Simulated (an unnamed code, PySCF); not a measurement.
In(Cl)3(NH3) (Cl3H3InN), SMILES N.[Cl][In]([Cl])[Cl] (of its parts, which are bonded in the computed structure), neutral, multiplicity 1. Atoms are numbered in the order given.

```xyz
8

In     0.0001     0.0001     0.0417
Cl     2.0665     1.1087     0.3565
Cl    -0.0734    -2.3437     0.3568
Cl    -1.9934     1.2348     0.3568
N      0.0001     0.0000    -2.2732
H     -0.8173     0.5029    -2.6272
H     -0.0268    -0.9593    -2.6272
H      0.8443     0.4565    -2.6272
```

Coordinates come from a B3LYP-D3(BJ)/def2-SVP optimisation. The structure was generated by enumeration; whether it is a known compound was not checked. The def2 effective core potentials stand for the cores of In; spin–orbit coupling is left out.

Two levels are set side by side: PBE-D3(BJ)/def2-SVP (unnamed code) and B3LYP-D3(BJ)/def2-SVP (unnamed code). Each level has its own optimised geometry; the coordinates shown are those of the second. Frequencies come from the Hessian of PySCF at each geometry. Differences are taken from unrounded values.

| quantity | B3LYP-D3(BJ) |
|---|---|
| mean bond length (Å) | 1.783 |
| bond In1–Cl2 (Å) | 2.366 |
| bond In1–Cl3 (Å) | 2.366 |
| bond In1–Cl4 (Å) | 2.366 |
| bond In1–N5 (Å) | 2.315 |
| bond N5–H6 (Å) | 1.023 |
| bond N5–H7 (Å) | 1.023 |
| bond N5–H8 (Å) | 1.023 |
| highest harmonic wavenumber (cm⁻¹) | 3578 |
| mean harmonic wavenumber (cm⁻¹) | 1010 |
| zero-point energy (kcal/mol) | 25.98 |

### Question
What does PBE-D3(BJ) give, and how far is it from B3LYP-D3(BJ)? (Estimate from the structure and the level; the computed values follow.)

### Answer

| quantity | PBE-D3(BJ) | PBE-D3(BJ) minus B3LYP-D3(BJ) |
|---|---|---|
| mean bond length (Å) | 1.789 | 0.006 |
| bond In1–Cl2 (Å) | 2.371 | 0.005 |
| bond In1–Cl3 (Å) | 2.371 | 0.005 |
| bond In1–Cl4 (Å) | 2.371 | 0.005 |
| bond In1–N5 (Å) | 2.320 | 0.005 |
| bond N5–H6 (Å) | 1.030 | 0.007 |
| bond N5–H7 (Å) | 1.030 | 0.007 |
| bond N5–H8 (Å) | 1.030 | 0.007 |
| highest harmonic wavenumber (cm⁻¹) | 3512 | -66 |
| mean harmonic wavenumber (cm⁻¹) | 984 | -26 |
| zero-point energy (kcal/mol) | 25.32 | -0.66 |

Exact exchange shortens and stiffens bonds; PBE has none. Differences between two approximate levels are no errors against the true value.
